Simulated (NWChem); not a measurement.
System: InNH3F3; SMILES of its parts N.[F][In]([F])[F]

Here is an NWChem input.

```
start job
memory heap 200 mb stack 900 mb global 1100 mb
geometry units angstroms
  In    -0.013766     0.096886     0.123708
  F      1.907792     0.353927     0.361814
  F     -0.950987    -1.191243     1.253956
  F     -1.044433     1.445215    -0.843599
  N      0.185349    -1.294360    -1.648063
  H     -0.289690    -0.887739    -2.450643
  H     -0.239466    -2.191870    -1.426417
  H      1.169687    -1.430223    -1.866172
end
basis spherical
  * library def2-svp
end
ecp
  In library def2-ecp
end
dft
  xc pbe0
  iterations 150
end
driver
  maxiter 120
end
task dft optimize
dft
  grid fine
  convergence energy 1d-8 density 1d-7
end
task dft freq numerical
```

def2 effective core potentials on In; no spin-orbit coupling.

The level has its own optimisation; frequencies are unscaled.

### Question
What results follow from this input? (PBE0/def2-SVP with def2 effective core potentials on In.) Quantities: r F–In (Å); r In–N (Å); r H–N (Å); highest harmonic frequency (cm⁻¹); lowest (cm⁻¹); zero-point energy (kcal/mol).

### Answer
| Property | Result |
|---|---|
| r F–In (Å) | 1.957 |
| r In–N (Å) | 2.284 |
| r H–N (Å) | 1.021 |
| highest harmonic frequency (cm⁻¹) | 3630 |
| lowest (cm⁻¹) | 61 |
| zero-point energy (kcal/mol) | 27.5 |
